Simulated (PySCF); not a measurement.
CH₄ClFOSi, SMILES C[Si](O)(F)Cl. Atoms are numbered in the order given.

```xyz
9

C      1.8025    -0.1911    -0.7968
Si     0.0231    -0.0199    -0.3444
O     -0.8300    -1.2800    -0.9691
F     -0.5751     1.3754    -0.9184
Cl    -0.2398     0.0784     1.7076
H      2.2219    -1.1126    -0.3655
H      2.3796     0.6659    -0.4179
H      1.9145    -0.2346    -1.8915
H     -1.7617    -1.3651    -0.7330
```

Geometry optimised at B3LYP-D3(BJ)/def2-SVP. The structure was generated by enumeration, and PubChem lists no compound with its InChIKey, so it may never have been made. One conformer was computed; it need not be the lowest.

Level of theory: PySCF with M06-2X/def2-TZVP.

ESP charges are fitted to the potential on shells at 1.4 to 2.0 van der Waals radii. Atomic charges (e):

```csv
atom,IAO,Mulliken,meta-Löwdin,ESP fit
C1,-0.77,-0.57,-0.63,-0.72
Si2,1.57,0.83,1.43,0.81
O3,-0.80,-0.54,-0.75,-0.63
F4,-0.55,-0.33,-0.52,-0.30
Cl5,-0.34,-0.24,-0.32,-0.22
H6,0.17,0.17,0.15,0.20
H7,0.17,0.17,0.14,0.20
H8,0.17,0.17,0.15,0.24
H9,0.38,0.35,0.36,0.42
```

Computed Mayer and Wiberg (Löwdin basis) orders of the bonds:
```csv
bond,Mayer,Wiberg
C1–Si2,1.05,1.22
Si2–O3,1.22,1.69
Si2–F4,1.07,1.66
Si2–Cl5,1.16,1.77
C1–H6,0.93,0.89
C1–H7,0.94,0.89
C1–H8,0.93,0.89
O3–H9,0.86,1.01
```
